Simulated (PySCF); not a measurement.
## How methods differ on the ionisation energy of Ds⁹³⁺

Ds⁹³⁺ [Ne] 3s2 3p5 (2P) → Ds⁹⁴⁺ [Ne] 3s2 3p4 (3P), as a difference of total energies. Computed with PySCF 2.14 in an uncontracted even-tempered set (16 s from 39 bohr⁻², ratio 2.5; 10 p from 51 bohr⁻², ratio 2.5; 4 d from 200 bohr⁻², ratio 2.7; 4 f from 290 bohr⁻², ratio 2.7), with no relativity, point nucleus. Correlated levels: outer shells: 1s2 frozen; virtual orbitals above 40 to 60 times the deepest correlated orbital energy dropped. The calculations carry no spin-orbit coupling.

```json
{"method": "UHF", "ionisation energy (eV)": "14449.3"}
{"method": "LDA", "ionisation energy (eV)": "14451.8"}
{"method": "PBE", "ionisation energy (eV)": "14453.4"}
{"method": "PBE0", "ionisation energy (eV)": "14453.0"}
{"method": "r2SCAN", "ionisation energy (eV)": "14453.0"}
{"method": "PW91", "ionisation energy (eV)": "14454.7"}
{"method": "MP2 (outer shells)", "ionisation energy (eV)": "14450.2"}
```

Problem. Estimate what B97-3 gives.

Solution. 14452.8 eV, closest to PBE0 among the rows shown.

Problem. Estimate what SCS-MP2 (outer shells) gives.

Solution. 14450.1 eV, closest to MP2 (outer shells) among the rows shown.

Spin-orbit coupling is strong in these open shells (close to jj coupling). The scalar numbers leave it out and a first-order estimate fails, so it can dominate the gap to the real levels.

All relativistic terms are absent from these numbers, so their closeness to the reference says little about the methods.

For comparison: 15000 ± 400 eV (theoretical estimate listed by NIST; NIST Atomic Spectra Database, ionization energies).
